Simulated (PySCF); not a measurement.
Removing the step error of a finite difference

System: C$_{3}$H$_{12}$BeOSi$_{2}$, singlet, geometry from GFN2-xTB (such geometries of metal compounds can be far from the true shape), atoms displaced at random by about 0.03 Å a coordinate. Level: TPSS/STO-3G, gradient run with PySCF. Sums are taken with unrounded values, so a last digit can differ.

Central differences of the energy along y of atom 2 gave a gradient component of -0.002203 Eh/bohr at step 0.05 and -0.002827 Eh/bohr at step 0.2 (atomic units).

Extrapolate to zero step.

The leading error of a symmetric difference goes as h², so A(h) = A0 + c h². Then c = (-0.002827 - (-0.002203))/(0.2² - 0.05²) = -0.0166 (atomic units) and A0 = -0.002203 - c × 0.05² = -0.002161 Eh/bohr. The analytic value from the same program and level (with grid response) is -0.002161 Eh/bohr: the smaller step missed it by -0.000042, the extrapolation by 0.000000.
